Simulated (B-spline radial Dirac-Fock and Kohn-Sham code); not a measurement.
Auger decay of the 4d5/2 hole in Es²⁺

System: Es²⁺, [Rn] 5f11.

Method: one-electron (LDA, Dirac) transition rates at Dirac-Fock energies. Computed with a B-spline atomic structure program. Kinetic energies are configuration averages from the vacuum level; the two-hole energies are estimated from single-hole states.

```tsv
transition	kinetic energy (eV)	width (meV)	share (%)
N5-N7O2	–	969	14.4
N5-N7O3	–	840	12.5
N5-N6O5	–	753	11.2
N5-N7O4	–	840	12.5
N5-N7O5	–	1460	21.7
N5-N7P1	–	171	2.5
N5-N7P2	–	149	2.2
N5-O3O5	530.3	116	1.7
N5-O4O5	649.9	118	1.7
N5-O5O5	663.7	130	1.9
```

A dash stands for an energy that rests on an unreliable hole state.

Coster-Kronig rates are the weakest part of this model and often come out 1.5 to 2.5 times too large. The listed channels hold 82 % of the non-radiative rate. Summed by principal shells, of 6.73 eV in all: NNO 78.4 %, NOO 13.7 %, NNP 7.0 %, NOP 0.9 %.
